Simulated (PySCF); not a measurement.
C4H9S (SMILES CC(C)(C)[S]), doublet, geometry from GFN2-xTB; PBE0/6-31G, IEF-PCM(water) (PySCF).

Here is a job for PySCF.
```python
from pyscf import gto, scf, dft, solvent

mol = gto.M(
    atom='''
C    -0.717451    0.982661   -1.115322
C    -0.073075   -0.120364   -0.280190
C     1.214917   -0.614115   -0.933349
C    -1.047351   -1.274280   -0.059745
S     0.352444    0.580522    1.351370
H    -0.983219    0.594125   -2.097156
H    -1.618946    1.351968   -0.631290
H    -0.029936    1.815666   -1.244906
H     1.686112   -1.379103   -0.320050
H     0.993092   -1.038962   -1.911046
H     1.917832    0.206165   -1.061483
H    -1.320620   -1.714139   -1.017576
H    -1.951474   -0.922958    0.432699
H    -0.594184   -2.044529    0.560516
''',
    basis='6-31g',
    charge=0,
    spin=1,
    verbose=4,
)

mf = dft.UKS(mol)
mf.xc = 'pbe0'
mf = mf.PCM()
mf.with_solvent.method = 'IEF-PCM'
mf.with_solvent.eps = 78.3553
mf.with_solvent.vdw_scale = 1.4
mf.kernel()
```

Problem. What does PySCF print? Leave out banner, timings and long lists.

Solution. 
```
PySCF version 2.14.0

[INPUT] verbose = 4
[INPUT] num. atoms = 14
[INPUT] num. electrons = 49
[INPUT] charge = 0
[INPUT] spin (= nelec alpha-beta = 2S) = 1
[INPUT] symmetry False subgroup None
[INPUT] Mole.unit = angstrom
[INPUT] Symbol           X                Y                Z      unit          X                Y                Z       unit  Magmom
[INPUT]  1 C     -0.717451000000   0.982661000000  -1.115322000000 AA   -1.355785897795   1.856960163291  -2.107653120702 Bohr   0.0
[INPUT]  2 C     -0.073075000000  -0.120364000000  -0.280190000000 AA   -0.138091736553  -0.227454995257  -0.529482362842 Bohr   0.0
[INPUT]  3 C      1.214917000000  -0.614115000000  -0.933349000000 AA    2.295860394078  -1.160509158987  -1.763773988637 Bohr   0.0
[INPUT]  4 C     -1.047351000000  -1.274280000000  -0.059745000000 AA   -1.979206546289  -2.408040206011  -0.112901687312 Bohr   0.0
[INPUT]  5 S      0.352444000000   0.580522000000   1.351370000000 AA    0.666022634246   1.097027589285   2.553719192953 Bohr   0.0
[INPUT]  6 H     -0.983219000000   0.594125000000  -2.097156000000 AA   -1.858014630469   1.122733533757  -3.963050480488 Bohr   0.0
[INPUT]  7 H     -1.618946000000   1.351968000000  -0.631290000000 AA   -3.059364550460   2.554849249176  -1.192965205177 Bohr   0.0
[INPUT]  8 H     -0.029936000000   1.815666000000  -1.244906000000 AA   -0.056570841265   3.431111473685  -2.352531390828 Bohr   0.0
[INPUT]  9 H      1.686112000000  -1.379103000000  -0.320050000000 AA    3.186289895343  -2.606126967566  -0.604806846167 Bohr   0.0
[INPUT] 10 H      0.993092000000  -1.038962000000  -1.911046000000 AA    1.876671896497  -1.963353633830  -3.611353551446 Bohr   0.0
[INPUT] 11 H      1.917832000000   0.206165000000  -1.061483000000 AA    3.624177232927   0.389595386471  -2.005912155882 Bohr   0.0
[INPUT] 12 H     -1.320620000000  -1.714139000000  -1.017576000000 AA   -2.495610114623  -3.239253249436  -1.922939950930 Bohr   0.0
[INPUT] 13 H     -1.951474000000  -0.922958000000   0.432699000000 AA   -3.687751399209  -1.744137844476   0.817682604373 Bohr   0.0
[INPUT] 14 H     -0.594184000000  -2.044529000000   0.560516000000 AA   -1.122845027599  -3.863599863731   1.059221728437 Bohr   0.0

nuclear repulsion = 234.283050907521
number of shells = 45
number of NR pGTOs = 170
number of NR cGTOs = 67
basis = 6-31g
ecp = {}

******** <class 'pyscf.solvent._attach_solvent.PCMUKS'> ********
method = PCMUKS
initial guess = minao
damping factor = 0
level_shift factor = 0
DIIS = <class 'pyscf.scf.diis.CDIIS'>
diis_start_cycle = 1
diis_space = 8
diis_damp = 0
SCF conv_tol = 1e-09
SCF conv_tol_grad = None
SCF max_cycles = 50
direct_scf = True
direct_scf_tol = 1e-13
number electrons alpha = 25  beta = 24
XC library pyscf.dft.libxc version 7.1.2
    S. Lehtola, C. Steigemann, M. J. T. Oliveira, and M. A. L. Marques,  SoftwareX 7, 1–5 (2018)
XC functionals = pbe0
    C. Adamo and V. Barone,  J. Chem. Phys. 110, 6158 (1999)
    M. Ernzerhof and G. E. Scuseria,  J. Chem. Phys. 110, 5029 (1999)
radial grids:
    Treutler-Ahlrichs [JCP 102, 346 (1995); DOI:10.1063/1.469408] (M4) radial grids

becke partition: Becke, JCP 88, 2547 (1988); DOI:10.1063/1.454033
pruning grids: <function nwchem_prune>
grids dens level: 3
symmetrized grids: False
atomic radii adjust function: <function treutler_atomic_radii_adjust>
small_rho_cutoff = 0
******** <class 'pyscf.solvent.pcm.PCM'> (In testing) ********

WARN: PCM is an experimental feature. It is still in testing.
Features and APIs may be changed in the future.

lebedev_order = 29 (302 grids per sphere)
eps = 78.3553
frozen = False
Set gradient conv threshold to 3.16228e-05
tot grids = 163624
PCM E_diel = -7.30655949658928e-05
Solvent Energy = -7.30655949658928e-05
init E= -555.886264253322

PCM E_diel = -0.00428203722094539
Solvent Energy = -0.00428203722094539
cycle= 1 E= -555.561949837393  delta_E= 0.324  |g|= 0.242  |ddm|= 2.32
PCM E_diel = -0.00310450840160994
Solvent Energy = -0.00310450840160994
cycle= 2 E= -555.565316892026  delta_E= -0.00337  |g|= 0.238  |ddm|= 0.465
PCM E_diel = -0.0030611988821758
Solvent Energy = -0.0030611988821758
cycle= 3 E= -555.595521131035  delta_E= -0.0302  |g|= 0.0136  |ddm|= 0.211
PCM E_diel = -0.00327337891838972
Solvent Energy = -0.00327337891838972
cycle= 4 E= -555.595634259674  delta_E= -0.000113  |g|= 0.00798  |ddm|= 0.0417
PCM E_diel = -0.00316610231130959
Solvent Energy = -0.00316610231130959
cycle= 5 E= -555.595680052065  delta_E= -4.58e-05  |g|= 0.00246  |ddm|= 0.0149
PCM E_diel = -0.00316998873814668
Solvent Energy = -0.00316998873814668
cycle= 6 E= -555.595683925833  delta_E= -3.87e-06  |g|= 0.000784  |ddm|= 0.0039
PCM E_diel = -0.0031670671716788
Solvent Energy = -0.0031670671716788
cycle= 7 E= -555.595684645238  delta_E= -7.19e-07  |g|= 0.000143  |ddm|= 0.00213
PCM E_diel = -0.00316745141446071
Solvent Energy = -0.00316745141446071
cycle= 8 E= -555.595684688916  delta_E= -4.37e-08  |g|= 3.88e-05  |ddm|= 0.000687
PCM E_diel = -0.00316750708386656
Solvent Energy = -0.00316750708386656
cycle= 9 E= -555.595684691852  delta_E= -2.94e-09  |g|= 2.43e-05  |ddm|= 0.000179
PCM E_diel = -0.00316746057615221
Solvent Energy = -0.00316746057615221
cycle= 10 E= -555.595684692318  delta_E= -4.66e-10  |g|= 7.36e-06  |ddm|= 4.19e-05
PCM E_diel = -0.00316747786833979
Solvent Energy = -0.00316747786833979
Extra cycle  E= -555.595684692451  delta_E= -1.33e-10  |g|= 6.76e-06  |ddm|= 3.2e-05
converged SCF energy = -555.595684692451  <S^2> = 0.7513584  2S+1 = 2.0013579
```
